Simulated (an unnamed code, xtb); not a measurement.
**C5H6ClF3: which of two isomers lies lower**

Structure a is `F[C@@H]1C[C@H](Cl)CC1(F)F`, a singlet and structure b is `C/C=C(/CCl)C(F)(F)F`, a singlet. Both are isolated molecules in the gas phase, relaxed with B3LYP-D3(BJ)/def2-SVP; the shapes shown needn't be the lowest conformers.

a (Å):

```yaml
atoms:
  - { symbol: C, position_ang: [-0.6095, -2.5630, -0.1623] }
  - { symbol: C, position_ang: [-1.4088, -1.3832, 0.4058] }
  - { symbol: C, position_ang: [-1.1000, -0.1699, -0.5126] }
  - { symbol: C, position_ang: [-0.3822, -0.7482, -1.7358] }
  - { symbol: C, position_ang: [0.3898, -1.9000, -1.1211] }
  - { symbol: Cl, position_ang: [-2.5743, 0.7703, -0.9554] }
  - { symbol: F, position_ang: [-1.4356, -3.3770, -0.9142] }
  - { symbol: F, position_ang: [1.4233, -1.4121, -0.3605] }
  - { symbol: F, position_ang: [0.9146, -2.7577, -2.0173] }
  - { symbol: H, position_ang: [-0.0947, -3.1803, 0.5895] }
  - { symbol: H, position_ang: [-1.1475, -1.1668, 1.4503] }
  - { symbol: H, position_ang: [-2.4750, -1.6424, 0.3666] }
  - { symbol: H, position_ang: [-0.4439, 0.5406, 0.0036] }
  - { symbol: H, position_ang: [-1.1124, -1.1685, -2.4424] }
  - { symbol: H, position_ang: [0.2657, -0.0326, -2.2584] }
```

b (Å):

```yaml
atoms:
  - { symbol: C, position_ang: [-0.9523, 0.3633, -1.7590] }
  - { symbol: C, position_ang: [-0.3483, 0.3973, -0.3919] }
  - { symbol: C, position_ang: [0.6478, -0.3572, 0.1006] }
  - { symbol: C, position_ang: [1.1074, -0.2232, 1.5173] }
  - { symbol: C, position_ang: [1.3183, -1.4253, -0.7396] }
  - { symbol: Cl, position_ang: [0.5193, -1.6085, 2.5441] }
  - { symbol: F, position_ang: [0.4838, -2.4396, -1.0284] }
  - { symbol: F, position_ang: [1.7560, -0.9350, -1.9189] }
  - { symbol: F, position_ang: [2.3862, -1.9486, -0.1163] }
  - { symbol: H, position_ang: [-2.0439, 0.2270, -1.6773] }
  - { symbol: H, position_ang: [-0.7979, 1.3314, -2.2662] }
  - { symbol: H, position_ang: [-0.5482, -0.4296, -2.3982] }
  - { symbol: H, position_ang: [-0.7854, 1.1315, 0.2960] }
  - { symbol: H, position_ang: [2.2006, -0.2309, 1.6024] }
  - { symbol: H, position_ang: [0.7103, 0.6940, 1.9675] }
```

Question: Which of the two would you expect CCSD(T)/def2-SVP + ΔMP2/def2-TZVPP electronic energies to favour?

Answer: Structure a; the calculation gives E(b) − E(a) = +8.4 kcal/mol.

The same difference at several levels:

```csv
level,geometry,E(b) − E(a) (kcal/mol),departure from the last row (kcal/mol),"job, with rough time for the two"
GFN2-xTB,GFN2-xTB,+19.7,+11.4,optimisation
HF/STO-3G,GFN2-xTB,+33.2,+24.8,"single point, 0.58 s"
r2SCAN-D4/def2-SVP,GFN2-xTB,+6.2,−2.2,"single point, 5.8 s"
B3LYP-D3(BJ)/def2-SVP,B3LYP-D3(BJ)/def2-SVP,+5.4,−2.9,"optimisation, 85 s"
HF/def2-SVP,B3LYP-D3(BJ)/def2-SVP,+5.4,−3.0,part of the CCSD(T) run
MP2/def2-SVP,B3LYP-D3(BJ)/def2-SVP,+6.8,−1.6,part of the CCSD(T) run
CCSD(T)/def2-SVP,B3LYP-D3(BJ)/def2-SVP,+5.8,−2.6,single point
CCSD(T)/def2-SVP + ΔMP2/def2-TZVPP,B3LYP-D3(BJ)/def2-SVP,+8.4,,"single point, 3.6 min"
```

As drawn, b has 1 C=C in place of 2 C–C. Structure a has a 5-membered ring, b no ring.

None of the levels shown reverses the order. The largest departure from CCSD(T)/def2-SVP + ΔMP2/def2-TZVPP is that of HF/STO-3G, 24.8 kcal/mol. The last row adds to CCSD(T) the change of the MP2 difference between the two basis sets, here +2.6 kcal/mol.

With thermal terms from frequencies at re-optimised GFN2-xTB minima (ideal gas, soft modes damped towards free rotors, one conformer each, 298.15 K, 1 atm): on the last row, ΔE + ΔZPE = +6.4, ΔH = +7.3, ΔG = +5.2 kcal/mol.

The correlated steps freeze 13 core orbitals. Mirror images aren't counted in ΔG. Codes used: unnamed code, xtb 6.7.1; the last row on 4 threads of Arm Neoverse V1 on a shared host.

Wall time of the runs with 15 atoms in the input: unnamed code (10 runs), 0.28 to 92 s each. They ran on 4 threads of Arm Neoverse V1. The machines were shared, so the times are rough. The unnamed code was a development build.
